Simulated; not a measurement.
Results of a calculation; reference values are marked as such.
All-electron atom: Br4+ in [Ar] 3d10 4s2 4p0.75 4d0.25 (fractional occupations, a model configuration). Code: a radial shooting solver on a logarithmic mesh with Libxc functionals. Model: scalar-relativistic Kohn-Sham, PBE, spin-polarised, spherical densities, finite nucleus; open shells are filled with parallel spins first; Fermi nuclear charge, rms radius 4.1629 fm.

Unscreened Slater integrals over Kohn-Sham orbitals (hartree). They are taken over the spin-up orbitals.

| integral | value |
|---|---|
| F0(4d,4d) | 0.40574 |
| F2(4d,4d) | 0.21237 |
| F4(4d,4d) | 0.14166 |
| F0(4d,4p) | 0.45458 |
| F2(4d,4p) | 0.22539 |
| G1(4d,4p) | 0.27354 |
| G3(4d,4p) | 0.16901 |
| F0(4d,4s) | 0.47047 |
| G2(4d,4s) | 0.18835 |
| F0(4d,3d) | 0.54003 |
| F2(4d,3d) | 0.096197 |
| F4(4d,3d) | 0.041871 |
| G0(4d,3d) | 0.036305 |
| G2(4d,3d) | 0.038128 |
| G4(4d,3d) | 0.027982 |
| F0(4p,4p) | 0.53342 |
| F2(4p,4p) | 0.28502 |
| F0(4p,4s) | 0.56227 |
| G1(4p,4s) | 0.38191 |
| F0(4p,3d) | 0.68453 |
| F2(4p,3d) | 0.15753 |
| G1(4p,3d) | 0.055137 |
| G3(4p,3d) | 0.051251 |
| F0(4s,4s) | 0.59769 |
| F0(4s,3d) | 0.75500 |
| G2(4s,3d) | 0.070242 |
| F0(3d,3d) | 1.5660 |
| F2(3d,3d) | 0.74978 |
| F4(3d,3d) | 0.47168 |

Derived for the open shells (J is the average intra-shell exchange parameter used in DFT+U). 4p: J = F2/5 = 0.05700 hartree. 4d: Racah B = F2/49 - 5 F4/441 = 0.002728 hartree, C = 35 F4/441 = 0.01124 hartree, C/B = 4.12, F4/F2 = 0.667, J = (F2 + F4)/14 = 0.02529 hartree.

Cost: the run behind this took 0.16 s of wall time on one thread (processor not recorded).
